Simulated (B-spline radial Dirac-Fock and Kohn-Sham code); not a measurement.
## The N5-O23O23 Auger spectrum of Cm⁶⁺

System: Cm⁶⁺, configuration 1s2 2s2 2p6 3s2 3p6 3d10 4s2 4p6 4d10 4f14 5s2 5p6 5d10 5f4 6s2 6p6, inside a Watson sphere of charge -6 and radius 3 Å (a model of the Madelung potential; inside it an electron's potential energy is raised by 28.8 eV).

Input file task.json (cfg lists n, l and occupation; rrms is the nuclear radius in fm):

```json
{"items": [{
  "Z": 96,
  "q": 6,
  "cfg": [[1, 0, 2], [2, 0, 2], [2, 1, 6], [3, 0, 2], [3, 1, 6], [3, 2, 10], [4, 0, 2], [4, 1, 6], [4, 2, 10], [4, 3, 14], [5, 0, 2], [5, 1, 6], [5, 2, 10], [5, 3, 4], [6, 0, 2], [6, 1, 6]],
  "A": 247,
  "rrms": 5.8153,
  "watson": [-6, 3.0],
  "do": ["binding", "quiet", "double"]
}]}
```

Launch: `python xray_run.py task.json out`

These are calculated numbers from a B-spline atomic structure program; the model is ΔSCF Dirac-Fock with Breit, self-energy and vacuum polarisation, finite nucleus, configuration average. The two-hole levels come from diagonalising the Coulomb interaction among the jj configurations; intensities are independent-particle Coulomb rates. Kinetic energies are from the vacuum level. No correlation. Open outer shells are spectators and are not coupled to the holes.

```
kinetic energy (eV)  J  leading jj holes (weight)  leading LS term (weight)  intensity (%)
              151.7  0                O2O2 (1.00)                ³P0 (0.63)            6.1
              227.1  2                O2O3 (1.00)                ¹D2 (0.69)           70.2
              230.1  1                O2O3 (1.00)                ³P1 (1.00)            2.5
              297.1  0                O3O3 (1.00)                ¹S0 (0.63)            1.5
              303.0  2                O3O3 (1.00)                ³P2 (0.69)           19.8
```

The strongest line, by its leading LS label ¹D2, lies at 227.1 eV. The mean weight of the leading component is 1.00 in jj and 0.73 in LS coupling, so jj labels describe these levels better.
